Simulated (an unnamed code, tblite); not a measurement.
Spin states of ZrCp2(SeMe)2 (C12H16Se2Zr), each relaxed with PBE-D4/def2-SVP in the unnamed code. Electronic energies in the gas phase.

In the def2 sets Zr takes a core potential, while STO-3G treats all electrons; there is no spin–orbit coupling. The xTB rows come from tblite. LC-ωPBE has ω = 0.4 bohr⁻¹. Single mean-field runs in def2-TZVP are fitted with def2-universal-jkfit.

Singlet geometry:

```
atom   x (Å)   y (Å)   z (Å)
 Zr1   0.086   0.091   0.492
  C2   1.745   0.852   2.247
  C3   1.162  -0.372   2.693
  C4  -0.219  -0.127   2.963
  C5  -0.491   1.242   2.672
  C6   0.725   1.847   2.226
  H7   2.798   1.004   1.981
  H8   1.692  -1.324   2.823
  H9  -0.940  -0.858   3.349
 H10  -1.460   1.745   2.776
 H11   0.850   2.890   1.914
 C12  -0.731  -1.269  -1.481
 C13  -1.865  -1.070  -0.640
 C14  -1.623  -1.742   0.591
 C15  -0.344  -2.383   0.500
 C16   0.200  -2.096  -0.781
 H17  -0.606  -0.874  -2.496
 H18  -2.763  -0.491  -0.883
 H19  -2.313  -1.786   1.442
 H20   0.127  -2.999   1.275
 H21   1.170  -2.442  -1.155
Se22  -1.271   2.221  -0.274
 C23  -1.690   1.983  -2.190
 H24  -0.760   1.830  -2.767
 H25  -2.180   2.913  -2.536
 H26  -2.379   1.134  -2.356
Se27   2.397   0.464  -0.736
 C28   2.186  -0.032  -2.638
 H29   2.001  -1.117  -2.758
 H30   3.135   0.225  -3.145
 H31   1.365   0.541  -3.106
```

Triplet geometry:

```csv
atom,x (Å),y (Å),z (Å)
Zr1,-0.4765,0.1396,-0.3477
C2,-0.6924,0.5979,-2.8366
C3,-1.5009,1.5297,-2.1151
C4,-2.5381,0.7787,-1.4641
C5,-2.3513,-0.6131,-1.7665
C6,-1.2112,-0.7101,-2.6240
H7,0.1775,0.8477,-3.4574
H8,-1.3834,2.6199,-2.1117
H9,-3.3570,1.2012,-0.8699
H10,-2.9956,-1.4427,-1.4515
H11,-0.8082,-1.6356,-3.0547
C12,0.3424,0.1839,1.9751
C13,-0.8832,-0.5656,1.9995
C14,-1.9399,0.3320,1.6727
C15,-1.3794,1.6293,1.4567
C16,0.0282,1.5460,1.6483
H17,1.3380,-0.2051,2.2137
H18,-0.9947,-1.6278,2.2485
H19,-3.0027,0.0699,1.5952
H20,-1.9369,2.5334,1.1806
H21,0.7369,2.3797,1.5735
Se22,0.9523,-2.2101,-0.7800
C23,1.8346,-2.7284,0.8977
H24,2.6313,-2.0018,1.1509
H25,2.2958,-3.7222,0.7485
H26,1.1065,-2.7734,1.7293
Se27,2.1094,0.6304,-1.2608
C28,3.2983,0.7854,0.2961
H29,2.9200,1.5421,1.0088
H30,4.3000,1.0799,-0.0672
H31,3.3804,-0.1907,0.8123
```

Only these spin states were relaxed.

(1) Estimate which spin state lies lowest at each of these levels, and by how much: GFN1-xTB; GFN2-xTB; HF/STO-3G; PBE-D4/def2-TZVP; revPBE-D4/def2-TZVP; r2SCAN-D4/def2-TZVP; r2SCANh-D4/def2-TZVP; PBE0-D4/def2-TZVP; LC-ωPBE/def2-TZVP.

## Answers

(1) 
| level | triplet − singlet (kJ/mol) | lowest of these |
| --- | --- | --- |
| GFN1-xTB | 128.3 | singlet |
| GFN2-xTB | 201.3 | singlet |
| HF/STO-3G | 202.5 | singlet |
| PBE-D4/def2-TZVP | 162.9 | singlet |
| revPBE-D4/def2-TZVP | 163.3 | singlet |
| r2SCAN-D4/def2-TZVP | 168.9 | singlet |
| r2SCANh-D4/def2-TZVP | 168.0 | singlet |
| PBE0-D4/def2-TZVP | 166.4 | singlet |
| LC-ωPBE/def2-TZVP | 168.6 | singlet |

Change of the triplet − singlet gap on mixing in exact exchange, in kJ/mol: PBE to PBE0 (25 % exact exchange) 3.5; r2SCAN to r2SCANh (10 % exact exchange) -0.9. The xTB methods have no spin-polarisation term.

Cost: timed runs behind this (inputs of 31 atoms), wall time, on AMD EPYC 7R13, plus one NVIDIA H100 GPU. Among them: PBE0-D4/def2-TZVP single point in the unnamed code (2 runs), 16 to 25 s each on one NVIDIA H100 GPU, with 2 threads; r2SCAN-D4/def2-TZVP single point in the unnamed code (2 runs), 23 to 25 s each on one NVIDIA H100 GPU, with 2 threads; PBE-D4/def2-TZVP single point in the unnamed code (2 runs), 21 to 28 s each on one NVIDIA H100 GPU, with 2 threads; LC-wPBE/def2-TZVP single point in the unnamed code (2 runs), 25 to 33 s each on one NVIDIA H100 GPU, with 2 threads; PBE-D4/def2-SVP relaxation in the unnamed code (2 runs), 2.4 to 2.7 min each on one NVIDIA H100 GPU, with 2 threads. Each time covers all that its run computed. The hosts and some GPUs were shared, and the unnamed code was a development build.
